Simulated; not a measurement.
Values are calculated unless marked as measured or tabulated.
Ac3+, configuration [Rn] 7s(up 0, down 0) (the NIST ground configuration).

Code: a radial shooting solver on a logarithmic mesh with Libxc functionals. Model: scalar-relativistic Kohn-Sham, PBE, spin-polarised, spherical densities, finite nucleus; Fermi nuclear charge, rms radius 5.6697 fm.

Energy parts (Ry):
part                        energy
total                  -51380.4061
kinetic                 59578.4617
electron-nucleus      -129199.3995
Hartree                 19128.6327
exchange-correlation     -888.1009

Orbitals (lengths in bohr, moments of r in powers of bohr; <r^-3> diverges for s and p1/2):
| orbital | occ. | eigenvalue (Ry) | <r> | <r^-3> | <1/r> |
|---|---|---|---|---|---|
| 1s | 2 | -7865.213 | 0.01433 | - | 115.7 |
| 2s | 2 | -1453.490 | 0.06021 | - | 27.25 |
| 2p | 6 | -1221.605 | 0.05562 | 41300 | 23.16 |
| 3s | 2 | -363.6967 | 0.1553 | - | 10.07 |
| 3p | 6 | -298.7168 | 0.1588 | 9889 | 8.909 |
| 3d | 10 | -239.2599 | 0.1442 | 1131 | 8.297 |
| 4s | 2 | -91.58303 | 0.3378 | - | 4.380 |
| 4p | 6 | -70.31689 | 0.3625 | 2550 | 3.884 |
| 4d | 10 | -47.87402 | 0.3773 | 263.8 | 3.507 |
| 4f | 14 | -23.72965 | 0.3787 | 57.69 | 3.154 |
| 5s | 2 | -20.90556 | 0.7143 | - | 1.942 |
| 5p | 6 | -14.48701 | 0.8044 | 571.1 | 1.679 |
| 5d | 10 | -7.50002 | 0.9599 | 46.60 | 1.373 |
| 6s | 2 | -4.56532 | 1.589 | - | 0.8235 |
| 6p | 6 | -3.03169 | 1.922 | 93.53 | 0.6679 |
| 7s | 0 | -1.49806 | 3.475 | - | 0.3665 |

The highest occupied level is 6p at -41.248 eV. The electron density at the nucleus is 5.31e+06 e/bohr^3 (large components only). Summed over all electrons, <r^2> = 52.04 bohr^2, which gives a Langevin (diamagnetic) susceptibility term of -41.2 x 10^-6 cm^3/mol. The density falls to 0.001 e/bohr^3 at r = 3.69 bohr.

Cost: the calculation behind this took 0.41 s of wall time on one thread (processor not recorded).
